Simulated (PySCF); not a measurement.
# A computed series [M(H2O)4]3+

Computed with PySCF 2.14.0, PBE0, def2-SVP on the ligands, density fitting, scalar-relativistic core potentials, no spin-orbit coupling, vacuum. Each member is relaxed from one template within its symmetry. Distances are means of the shortest metal–ligand contacts, charges and spins Mulliken's; removal energies are rigid, with the ligand's formal charge and no counterpoise, so too large; for an anion taken off a cation in vacuum most of it is the attraction of opposite charges, and multiply charged cations can part far more cheaply with an electron moved from ligand to metal. lcecp potentials hold a fixed number of 4f electrons in the core, out of states, spins and gaps.

```json
{"metal": "Lu", "basis on the metal": "lcecp-1-SVP with ECP60", "point group": "S4", "M–H2O (Å)": "2.214", "charge on M (e)": "1.66", "removal of one H2O (eV)": "3.65", "strongest infrared band, degenerate modes summed (cm⁻¹)": "–", "unstable modes (below −25 cm⁻¹)": "not given"}
{"metal": "Ac", "basis on the metal": "Stuttgart RSC 1997 with ECP60", "point group": "S4", "M–H2O (Å)": "2.510", "charge on M (e)": "1.82", "removal of one H2O (eV)": "2.91", "strongest infrared band, degenerate modes summed (cm⁻¹)": "–", "unstable modes (below −25 cm⁻¹)": "not given"}
```

(1) Order these by the M–H2O distance, lowest first.
A. La, lcecp-1-SVP with ECP46
B. Pr, lcecp-1-SVP with ECP48
C. Er, lcecp-1-SVP with ECP57
D. Tb, lcecp-1-SVP with ECP54
E. Sm, lcecp-1-SVP with ECP51

(2) What else do they give?

Moved off a saddle point of the template and relaxed again: La, Pr, Sm, Tb, Er, Lu, Ac. One start shape was tried for each, so a minimum needn't be the lowest isomer.

Answers

(1) C (2.248), D (2.291), E (2.337), B (2.390), A (2.432).

(2) 
```
metal      basis on the metal  point group  M–H2O (Å)  charge on M (e)  removal of one H2O (eV)  strongest infrared band, degenerate modes summed (cm⁻¹)  unstable modes (below −25 cm⁻¹)
   La  lcecp-1-SVP with ECP46           S4      2.432             1.89                     3.06                                                        –                        not given
   Pr  lcecp-1-SVP with ECP48           S4      2.390             1.84                     3.16                                                     3636                                0
   Sm  lcecp-1-SVP with ECP51           S4      2.337             1.79                     3.29                                                        –                        not given
   Tb  lcecp-1-SVP with ECP54           S4      2.291             1.76                     3.41                                                        –                        not given
   Er  lcecp-1-SVP with ECP57           S4      2.248             1.72                     3.54                                                     3612                                0
```

Run times: 23 timed runs behind this (inputs of 13 atoms) needed 1.8 s to 6.6 min of wall time each (median 39 s), on 2 to 4 threads of various AMD EPYC, Arm Neoverse and Intel Xeon processors. The hosts were shared with other jobs, which can slow a run.
